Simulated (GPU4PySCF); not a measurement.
Si(Me)(OEt)3 (C7H18O3Si), SMILES CCO[Si](C)(OCC)OCC.

The structure is a stationary point at r2SCAN-D4/def2-TZVP. The isomer is the one that the SMILES or the coordinates give; other isomers of the formula were not compared. The values are those of a single conformer.

Level of theory: TDDFT-CAM-B3LYP/def2-SVPD (GPU4PySCF).

Vertical excitations. Isolated molecule, no solvent.

Computed excitation energies, oscillator strengths and character:
```
state  energy (eV)  λ (nm)      f                                                                    main pairs
-----  -----------  ------  -----  ----------------------------------------------------------------------------
S1            7.80     159  0.008                            HOMO→LUMO 51 %, HOMO−1→LUMO 17 %, HOMO→LUMO+1 10 %
S2            7.84     158  0.001                            HOMO−1→LUMO 49 %, HOMO→LUMO+1 15 %, HOMO→LUMO 13 %
S3            7.95     156  0.003                                            HOMO−2→LUMO 59 %, HOMO−1→LUMO 11 %
S4            8.37     148  0.012                        HOMO−3→LUMO 38 %, HOMO→LUMO+2 17 %, HOMO−2→LUMO+1 12 %
S5            8.55     145  0.013         HOMO−4→LUMO 20 %, HOMO→LUMO+3 14 %, HOMO→LUMO+2 10 %, HOMO−3→LUMO 9 %
S6            8.60     144  0.011                                        HOMO−1→LUMO+1 33 %, HOMO−1→LUMO+2 29 %
S7            8.66     143  0.007         HOMO→LUMO+1 19 %, HOMO→LUMO+3 15 %, HOMO→LUMO+5 12 %, HOMO→LUMO+4 7 %
S8            8.67     143  0.023        HOMO→LUMO+2 33 %, HOMO→LUMO+5 11 %, HOMO−1→LUMO+4 8 %, HOMO−4→LUMO 6 %
S9            8.71     142  0.015  HOMO−2→LUMO+2 21 %, HOMO−1→LUMO+2 10 %, HOMO−2→LUMO+3 7 %, HOMO−1→LUMO+1 5 %
S10           8.73     142  0.032   HOMO−2→LUMO+1 21 %, HOMO−2→LUMO+2 12 %, HOMO−3→LUMO 12 %, HOMO−4→LUMO+1 7 %
S11           8.77     141  0.021       HOMO−1→LUMO+3 20 %, HOMO−4→LUMO 9 %, HOMO−5→LUMO 8 %, HOMO−2→LUMO+2 6 %
S12           8.88     140  0.013   HOMO−2→LUMO+1 17 %, HOMO−1→LUMO+5 11 %, HOMO−1→LUMO+2 10 %, HOMO→LUMO+1 8 %
T1            7.64     162      0                            HOMO→LUMO 50 %, HOMO→LUMO+1 12 %, HOMO−1→LUMO 12 %
T2            7.69     161      0            HOMO−1→LUMO 48 %, HOMO→LUMO+1 13 %, HOMO−2→LUMO 9 %, HOMO→LUMO 9 %
T3            7.80     159      0                                            HOMO−2→LUMO 53 %, HOMO−1→LUMO 11 %
T4            8.19     151      0                        HOMO−3→LUMO 35 %, HOMO→LUMO+2 13 %, HOMO−2→LUMO+1 12 %
```
Triplets are in the Tamm–Dancoff approximation, which puts them higher than full response would, so one can lie above its singlet here.
